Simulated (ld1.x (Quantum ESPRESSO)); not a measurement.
**Building the TM semilocal potential for protactinium (Pa) (PBE, scalar-relativistic).**

Input for ld1.x (Quantum ESPRESSO) 7.5:

```
&input
   title='Pa', zed=91., rel=1, dft='PBE', iswitch=3,
   config='[Rn] 5f1.5 6d1.5 7s2 7p0',
   nld=4, rlderiv=4.45, eminld=-2.0, emaxld=5.0, deld=0.02
 /
 &inputp
   pseudotype=1, tm=.true., lloc=3,
   nlcc=.false.,
   file_pseudopw='Pa.pp', file_wfcaegen='ae.wfc', file_wfcncgen='nc.wfc'
 /
4
7S  1  0   2.00   0.00  2.65  2.65  0.0
7P  2  1   0.00   0.00  4.10  4.10  0.0
6D  3  2   1.50   0.00  3.00  3.00  0.0
5F  4  3   1.50   0.00  0.40  0.40  0.0
 &test
   configts(1)='5f1.5 6d1.5 7s2 7p0'
 /
```

Command:

```bash
ld1.x < Pa.in > Pa.out
```

Output (shortened: banner, matrices, multipoles, cross overlaps and the repeated all-electron block are left out):

```
[... start of the log left out ...]
     Message from routine run_pseudo:
     Warning: convergence not achieved
     Computing logarithmic derivative in   4.46117
     Computing the partial wave expansion
     R is outside the sphere for l=    0 j= 0.00
     R is outside the sphere for l=    1 j= 0.00
     R is outside the sphere for l=    2 j= 0.00
       no projector for channel:   3

     ---------------------- Testing the pseudopotential ----------------------

     Pa
     scalar relativistic calculation

     atomic number is 91.00   valence charge is  5.00
     dft =PBE   lsd =0 sic =0 latt =0  beta=0.20 tr2=1.0E-14
     mesh =1291 r(mesh) = 100.90107 xmin = -7.00 dx = 0.01250

     n l     nl             e AE (Ry)        e PS (Ry)    De AE-PS (Ry)
     4 3     5F   1( 1.50)       -0.27118       -0.27118        0.00000
     3 2     6D   1( 1.50)       -0.20101       -0.00000       -0.20101  !
     1 0     7S   1( 2.00)       -0.31900       -0.00852       -0.31049  !
     2 1     7P   1( 0.00)       -0.08848       -0.11502        0.02654  !

     eps = 1.6E-02  iter =201

     Etot =  -54411.813929 Ry,  -27205.906965 Ha, -740310.442583 eV
     Etotps =    -0.632674 Ry,      -0.316337 Ha,      -8.607964 eV

     Ekin =       1.328772 Ry,       0.664386 Ha,      18.078858 eV
     Encl =      -2.443751 Ry,      -1.221876 Ha,     -33.248929 eV
     Ehrt =       0.280644 Ry,       0.140322 Ha,       3.818352 eV
     Ecxc =      -0.247493 Ry,      -0.123747 Ha,      -3.367314 eV
     Epseu=       0.449155 Ry,       0.224578 Ha,       6.111069 eV

     ---------------------- End of pseudopotential test ----------------------
```

The run took about 2.1 s on one core of a shared server CPU.
